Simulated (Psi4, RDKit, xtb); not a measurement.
Torsional profile of SMILES O=Cc1cccc([SeH])c1 (C7H6OSe). Scanned: dihedral O1–C2–C3–C4; all other coordinates were relaxed at GFN2-xTB. Points at φ and −φ are mirror images. Heavy atoms are numbered in the order of the SMILES O=Cc1cccc([SeH])c1, hydrogens after them in the order of the atoms that carry them; the mirror image has the same energies with the sign of each dihedral reversed.

PBE/def2-SVP // GFN2-xTB (Psi4); GFN1-xTB // GFN2-xTB (xtb); UFF // GFN2-xTB (RDKit).

Energies in kcal/mol, each method relative to its own lowest point.

```csv
φ / °,PBE/def2-SVP,GFN1-xTB,UFF
-165,0.5,0.3,0.4
-150,2.1,1.2,1.5
-135,4.5,2.6,3.3
-120,7.2,4.1,5.7
-105,9.6,5.4,8.0
-90,10.5,5.8,9.1
-75,9.7,5.4,8.4
-60,7.6,4.3,6.2
-45,5.0,2.9,3.6
-30,2.6,1.6,1.6
-15,0.9,0.6,0.4
0,0.3,0.3,0.0
15,0.9,0.6,0.4
30,2.6,1.6,1.6
45,5.0,2.9,3.6
60,7.6,4.3,6.2
75,9.7,5.4,8.4
90,10.5,5.8,9.1
105,9.6,5.4,8.0
120,7.2,4.1,5.7
135,4.5,2.6,3.3
150,2.1,1.2,1.5
165,0.5,0.3,0.4
180,0.0,0.0,0.1
```
